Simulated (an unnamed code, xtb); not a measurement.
# Relative energy of two isomers of C4H8F2O2

Structure a is `COC(F)(F)[C@H](C)O`, a singlet and structure b is `CO[C@@H](F)O[C@H](C)F`, a singlet. Both are isolated molecules in the gas phase, relaxed with PBE0-D3(BJ)/def2-SVP; the shapes shown needn't be the lowest conformers.

a (Å):

| atom | x (Å) | y (Å) | z (Å) |
| --- | --- | --- | --- |
| C | -1.2700 | -0.4258 | 0.2705 |
| C | 1.0371 | -0.7675 | -0.0705 |
| C | 2.1692 | -0.3726 | -1.0142 |
| C | 3.5161 | -0.8210 | -0.4983 |
| F | 1.2876 | -0.3818 | 1.2037 |
| F | 0.9223 | -2.1201 | -0.0211 |
| O | -0.1117 | -0.2056 | -0.5154 |
| O | 2.1841 | 1.0135 | -1.1802 |
| H | -2.0994 | 0.0628 | -0.2539 |
| H | -1.1559 | 0.0148 | 1.2721 |
| H | -1.4797 | -1.5020 | 0.3641 |
| H | 1.9389 | -0.8968 | -1.9646 |
| H | 4.2944 | -0.5405 | -1.2206 |
| H | 3.7305 | -0.3260 | 0.4589 |
| H | 3.5373 | -1.9097 | -0.3544 |
| H | 1.2790 | 1.2819 | -1.3813 |

b (Å):

```xyz
16

C    -1.2313   -0.5906   -0.2211
C     0.6712    0.6874    0.1595
C     2.6066   -0.4410   -0.5803
C     3.2198   -1.8108   -0.5287
F     1.0991    1.6746    0.9613
F     3.5268    0.4905   -0.1791
O    -0.5729    0.3500    0.5841
O     1.5086   -0.4106    0.2597
H    -2.2456   -0.7061    0.1807
H    -1.3042   -0.2466   -1.2706
H    -0.7223   -1.5685   -0.2039
H     0.6748    1.0650   -0.8897
H     2.3039   -0.1531   -1.6079
H     2.5038   -2.5645   -0.8834
H     4.1201   -1.8430   -1.1564
H     3.4961   -2.0415    0.5096
```

Question: Estimate which is lower in electronic energy at CCSD(T)/def2-SVP + ΔMP2/def2-TZVPP, and by roughly how much.

Answer: The CCSD(T)/def2-SVP + ΔMP2/def2-TZVPP calculation puts structure a lower, by 0.393 eV.

How the difference moves with the method:

| level | geometry | E(b) − E(a) (eV) | departure from the last row (eV) | job, with rough time for the two |
| --- | --- | --- | --- | --- |
| GFN2-xTB | GFN2-xTB | +0.146 | −0.247 | optimisation |
| HF/STO-3G | GFN2-xTB | −0.041 | −0.434 | single point, 0.4 s |
| r2SCAN-D4/def2-SVP | GFN2-xTB | +0.420 | +0.027 | single point, 4.1 s |
| PBE0-D3(BJ)/def2-SVP | PBE0-D3(BJ)/def2-SVP | +0.411 | +0.018 | optimisation, 35 s |
| HF/def2-SVP | PBE0-D3(BJ)/def2-SVP | +0.323 | −0.070 | part of the CCSD(T) run |
| MP2/def2-SVP | PBE0-D3(BJ)/def2-SVP | +0.495 | +0.102 | part of the CCSD(T) run |
| CCSD(T)/def2-SVP | PBE0-D3(BJ)/def2-SVP | +0.459 | +0.065 | single point |
| CCSD(T)/def2-SVP + ΔMP2/def2-TZVPP | PBE0-D3(BJ)/def2-SVP | +0.393 |  | single point, 2.4 min |

As drawn, b has 1 C–O, 1 C–H in place of 1 C–C, 1 O–H.

HF/STO-3G puts the two in the other order. The largest departure from CCSD(T)/def2-SVP + ΔMP2/def2-TZVPP is that of HF/STO-3G, 0.434 eV. The last row adds to CCSD(T) the change of the MP2 difference between the two basis sets, here −0.065 eV.

With thermal terms from frequencies at re-optimised GFN2-xTB minima (ideal gas, soft modes damped towards free rotors, one conformer each, 298.15 K, 1 atm): on the last row, ΔE + ΔZPE = +0.399, ΔH = +0.397, ΔG = +0.379 eV.

The correlated steps freeze 8 core orbitals. Programs: unnamed code, xtb 6.7.1; the last row on 4 threads of Arm Neoverse V1 on a shared host.
